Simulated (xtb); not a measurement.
methyl chloride (CH₃Cl), singlet, from a rough starting geometry.

Here is a job for xtb.
```
$ xtb mol.xyz --gfn 2 --opt vtight --json

# file mol.xyz
5

C     -0.01800206     0.01105269    -0.13583575
Cl     0.00550637    -0.08140333     1.67845678
H     -0.03787690     1.02949362    -0.49740317
H      0.94324654    -0.44765568    -0.52385282
H     -0.90735639    -0.48799058    -0.53083282
```

**Question.** What does this run give for the total energy at the end of the optimisation, dipole moment?

**Answer.** 
- total energy at the end of the optimisation = -8.2104 Eh
- dipole moment = 2.04 D
